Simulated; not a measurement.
Input (RI-MP2/aug-cc-pV(Q+d)Z): A basis named .json is the Basis Set Exchange file of that set.

Input:
```yaml
crystal:
  periodic: [false, false, false]
  atoms:
    - {symbol: C, position_ang: [-1.04934839, -0.01000115, -0.04078540]}
    - {symbol: Si, position_ang: [0.75946497, 0.00723832, 0.02951840]}
    - {symbol: H, position_ang: [-1.40732725, -0.61205719, -0.89091039]}
    - {symbol: H, position_ang: [-1.45130815, 1.00896482, -0.15684383]}
    - {symbol: H, position_ang: [-1.47778377, -0.43823725, 0.87920906]}
basis:
  gaussian:
    orbitals: aug-cc-pV_Q+d_Z.json
    fitting: {mean_field: def2-universal-jkfit, correlation: aug-cc-pVQZ-RIFIT.json}
total_charge: 1
magnetization: {spin_polarized: false}
correlation: {method: mp2, electrons: outside_noble_gas}
```

End of the output:

```
WARN dft: RAYON_NUM_THREADS=1 ignored (pool sized by the plan → 1); use --threads N
Functional definition: HF
integrals: 0.28 GiB planned
257 factors; integrals over basis functions are off by at most 4.1e0 eV
mean field: 0.67 GiB planned
mean field evaluation 1: about -8925.9315 eV, gradient 5.2e1 eV
mean field evaluation 2: about -8930.8100 eV, gradient 2.6e1 eV
mean field evaluation 4: about -8932.4536 eV, gradient 5.8e-1 eV
mean field evaluation 8: about -8932.4566 eV, gradient 1.4e-6 eV
mean field -8932.45663235 eV, -328.2617266024 hartree, gradient 1.4e-6 eV, S^2 0.000000; 0 other end points of the search recorded, 0 dependent functions left out
6 core orbitals not correlated
602 factors; their error is unknown
reference -8932.45663235 eV, -328.2617266024 hartree; 5, 5 occupied and 296, 296 virtual orbitals, 602 factors
second order -7.21374744 eV of doubles, -0.00000000 eV of singles
Total energy: -8939.67037979 eV, -328.5268269312 hartree
```
